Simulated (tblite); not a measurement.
Parent: `[F:1][C@H:2]1[CH2:3][SiH2:4][S:5][CH2:6][S:7]1` with F1–C2–C3–Si4 54°, C2–C3–Si4–S5 56°, C3–Si4–S5–C6 -48°, Si4–S5–C6–S7 64°, C3H7FS2Si.

The geometries are computed with GFN2-xTB (gas phase). One conformer each, not checked by frequencies here.

| coordinate of the parent | value |
| --- | --- |
| F1–C2 | 1.373 Å |
| C2–C3 | 1.515 Å |
| C3–Si4 | 1.910 Å |
| Si4–S5 | 2.150 Å |
| S5–C6 | 1.823 Å |
| C6–S7 | 1.812 Å |
| C2–S7 | 1.834 Å |
| F1–C2–C3 | 110.0° |
| F1–C2–S7 | 109.2° |
| C3–C2–S7 | 113.4° |
| C2–C3–Si4 | 112.7° |
| C3–Si4–S5 | 107.4° |
| Si4–S5–C6 | 98.2° |
| S5–C6–S7 | 115.7° |
| C2–S7–C6 | 100.0° |

Q: How does the shared frame change in `[F:1][C@@H:2]1[S:3][CH2:4][S:5][SiH2:6][C@H:7]1[S:8][SiH3:9]` with Si6–C7–S8–Si9 -156°, F1–C2–S3–C4 -52°, C2–S3–C4–S5 -73°, S3–C4–S5–Si6 63°, C4–S5–Si6–C7 -45°, C3H9FS3Si2? Atoms pair as F1 = F1, C2 = C2, C3 = C7, Si4 = Si6, S5 = S5, C6 = C4, S7 = S3 (parent first).

A: 
```tsv
parent	relative	value in the relative	change
F1–C2	F1–C2	1.376 Å	+0.003
C2–C3	C2–C7	1.515 Å	0.000
C3–Si4	C7–Si6	1.917 Å	+0.007
Si4–S5	Si6–S5	2.139 Å	-0.011
S5–C6	S5–C4	1.827 Å	+0.004
C6–S7	C4–S3	1.809 Å	-0.003
C2–S7	C2–S3	1.827 Å	-0.007
F1–C2–C3	F1–C2–C7	108.6°	-1.4
F1–C2–S7	F1–C2–S3	109.4°	+0.2
C3–C2–S7	C7–C2–S3	115.0°	+1.6
C2–C3–Si4	C2–C7–Si6	113.5°	+0.8
C3–Si4–S5	C7–Si6–S5	109.1°	+1.7
Si4–S5–C6	Si6–S5–C4	98.7°	+0.5
S5–C6–S7	S5–C4–S3	115.8°	+0.1
C2–S7–C6	C2–S3–C4	100.3°	+0.3
```

Of the parent's bonds, Si4–S5 changes most (-0.011 Å). Bonds of the relative outside the shared frame: C7–S8 1.827, S8–Si9 2.147 Å. Point group C1 → C1.

Q: How does the shared frame change in `[CH3:1][CH2:2][C@@H:3]1[SiH2:4][S:5][CH2:6][S:7][C@H:8]1[F:9]` with C1–C2–C3–Si4 -74°, C2–C3–Si4–S5 -65°, C3–Si4–S5–C6 -52°, Si4–S5–C6–S7 65°, S5–C6–S7–C8 -71°, C5H11FS2Si? Atoms pair as F1 = F9, C2 = C8, C3 = C3, Si4 = Si4, S5 = S5, C6 = C6, S7 = S7 (parent first).

A: 
```csv
parent,relative,value in the relative,change
F1–C2,F9–C8,1.374 Å,+0.001
C2–C3,C8–C3,1.522 Å,+0.007
C3–Si4,C3–Si4,1.916 Å,+0.006
Si4–S5,Si4–S5,2.149 Å,-0.001
S5–C6,S5–C6,1.822 Å,-0.001
C6–S7,C6–S7,1.812 Å,0.000
C2–S7,C8–S7,1.831 Å,-0.003
F1–C2–C3,F9–C8–C3,109.9°,-0.1
F1–C2–S7,F9–C8–S7,109.0°,-0.2
C3–C2–S7,C3–C8–S7,114.5°,+1.1
C2–C3–Si4,C8–C3–Si4,110.2°,-2.5
C3–Si4–S5,C3–Si4–S5,107.0°,-0.4
Si4–S5–C6,Si4–S5–C6,97.6°,-0.6
S5–C6–S7,S5–C6–S7,115.7°,0.0
C2–S7–C6,C8–S7–C6,100.3°,+0.3
```

Of the parent's bonds, C2–C3 and C3–Si4 change most and about equally (+0.006 to +0.007 Å). Bonds of the relative outside the shared frame: C1–C2 1.522, C2–C3 1.532 Å. Point group C1 → C1.

Q: How does the shared frame change in `[CH3:1][C:2](=[S:3])[C@@H:4]1[SiH2:5][S:6][CH2:7][S:8][C@@H:9]1[F:10]` with C1–C2–C4–Si5 92°, C2–C4–Si5–S6 176°, C4–Si5–S6–C7 47°, Si5–S6–C7–S8 -61°, S6–C7–S8–C9 71°, C5H9FS3Si? Atoms pair as F1 = F10, C2 = C9, C3 = C4, Si4 = Si5, S5 = S6, C6 = C7, S7 = S8 (parent first).

A: 
```json
{"parent": "F1–C2", "relative": "F10–C9", "value in the relative": "1.373 Å", "change": "0.000"}
{"parent": "C2–C3", "relative": "C9–C4", "value in the relative": "1.519 Å", "change": "+0.004"}
{"parent": "C3–Si4", "relative": "C4–Si5", "value in the relative": "1.934 Å", "change": "+0.024"}
{"parent": "Si4–S5", "relative": "Si5–S6", "value in the relative": "2.144 Å", "change": "-0.006"}
{"parent": "S5–C6", "relative": "S6–C7", "value in the relative": "1.827 Å", "change": "+0.004"}
{"parent": "C6–S7", "relative": "C7–S8", "value in the relative": "1.811 Å", "change": "-0.001"}
{"parent": "C2–S7", "relative": "C9–S8", "value in the relative": "1.833 Å", "change": "-0.001"}
{"parent": "F1–C2–C3", "relative": "F10–C9–C4", "value in the relative": "111.2°", "change": "+1.2"}
{"parent": "F1–C2–S7", "relative": "F10–C9–S8", "value in the relative": "108.9°", "change": "-0.3"}
{"parent": "C3–C2–S7", "relative": "C4–C9–S8", "value in the relative": "112.1°", "change": "-1.3"}
{"parent": "C2–C3–Si4", "relative": "C9–C4–Si5", "value in the relative": "110.8°", "change": "-1.9"}
{"parent": "C3–Si4–S5", "relative": "C4–Si5–S6", "value in the relative": "106.5°", "change": "-0.9"}
{"parent": "Si4–S5–C6", "relative": "Si5–S6–C7", "value in the relative": "100.0°", "change": "+1.8"}
{"parent": "S5–C6–S7", "relative": "S6–C7–S8", "value in the relative": "115.9°", "change": "+0.2"}
{"parent": "C2–S7–C6", "relative": "C9–S8–C7", "value in the relative": "99.7°", "change": "-0.3"}
```

Of the parent's bonds, C3–Si4 changes most (+0.024 Å). Bonds of the relative outside the shared frame: C1–C2 1.486, C2=S3 1.630, C2–C4 1.482 Å. Point group C1 → C1.

Q: How does the shared frame change in `[CH3:1][S:2][C@@H:3]1[SiH2:4][S:5][CH2:6][S:7][C@@H:8]1[F:9]` with C1–S2–C3–Si4 -152°, S2–C3–Si4–S5 179°, C3–Si4–S5–C6 47°, Si4–S5–C6–S7 -62°, S5–C6–S7–C8 71°, C4H9FS3Si? Atoms pair as F1 = F9, C2 = C8, C3 = C3, Si4 = Si4, S5 = S5, C6 = C6, S7 = S7 (parent first).

A: 
```
   parent   relative  value in the relative  change
    F1–C2      F9–C8                1.368 Å  -0.005
    C2–C3      C8–C3                1.511 Å  -0.004
   C3–Si4     C3–Si4                1.911 Å  +0.001
   Si4–S5     Si4–S5                2.152 Å  +0.002
    S5–C6      S5–C6                1.826 Å  +0.003
    C6–S7      C6–S7                1.812 Å   0.000
    C2–S7      C8–S7                1.838 Å  +0.004
 F1–C2–C3   F9–C8–C3                 110.7°    +0.7
 F1–C2–S7   F9–C8–S7                 108.9°    -0.3
 C3–C2–S7   C3–C8–S7                 111.2°    -2.2
C2–C3–Si4  C8–C3–Si4                 112.3°    -0.4
C3–Si4–S5  C3–Si4–S5                 105.6°    -1.8
Si4–S5–C6  Si4–S5–C6                  99.8°    +1.6
 S5–C6–S7   S5–C6–S7                 116.2°    +0.5
 C2–S7–C6   C8–S7–C6                  99.5°    -0.5
```

Of the parent's bonds, F1–C2, C2–C3 and C2–S7 change most and about equally (-0.005 to +0.004 Å). Bonds of the relative outside the shared frame: C1–S2 1.818, S2–C3 1.830 Å. Point group C1 → C1.

Q: How does the shared frame change in `[F:1][C@@H:2]1[S:3][CH2:4][S:5][SiH2:6][C@H:7]1[CH2:8][SiH3:9]` with Si6–C7–C8–Si9 -79°, F1–C2–S3–C4 -53°, C2–S3–C4–S5 -71°, S3–C4–S5–Si6 65°, C4–S5–Si6–C7 -52°, C4H11FS2Si2? Atoms pair as F1 = F1, C2 = C2, C3 = C7, Si4 = Si6, S5 = S5, C6 = C4, S7 = S3 (parent first).

A: 
| parent | relative | value in the relative | change |
| --- | --- | --- | --- |
| F1–C2 | F1–C2 | 1.375 Å | +0.002 |
| C2–C3 | C2–C7 | 1.524 Å | +0.009 |
| C3–Si4 | C7–Si6 | 1.914 Å | +0.004 |
| Si4–S5 | Si6–S5 | 2.149 Å | -0.001 |
| S5–C6 | S5–C4 | 1.823 Å | 0.000 |
| C6–S7 | C4–S3 | 1.811 Å | -0.001 |
| C2–S7 | C2–S3 | 1.831 Å | -0.003 |
| F1–C2–C3 | F1–C2–C7 | 110.0° | 0.0 |
| F1–C2–S7 | F1–C2–S3 | 109.1° | -0.1 |
| C3–C2–S7 | C7–C2–S3 | 114.6° | +1.2 |
| C2–C3–Si4 | C2–C7–Si6 | 110.1° | -2.6 |
| C3–Si4–S5 | C7–Si6–S5 | 107.0° | -0.4 |
| Si4–S5–C6 | Si6–S5–C4 | 97.6° | -0.6 |
| S5–C6–S7 | S5–C4–S3 | 115.6° | -0.1 |
| C2–S7–C6 | C2–S3–C4 | 100.3° | +0.3 |

Of the parent's bonds, C2–C3 changes most (+0.009 Å). Bonds of the relative outside the shared frame: C7–C8 1.529, C8–Si9 1.903 Å. Point group C1 → C1.

Cost: 6 timed runs behind this (GFN2-xTB geometry optimisation; inputs of 14 to 20 atoms) needed 0.53 to 2.6 s of wall time each (median 1.6 s), on one thread of Arm Neoverse N1. The hosts were shared with other jobs.
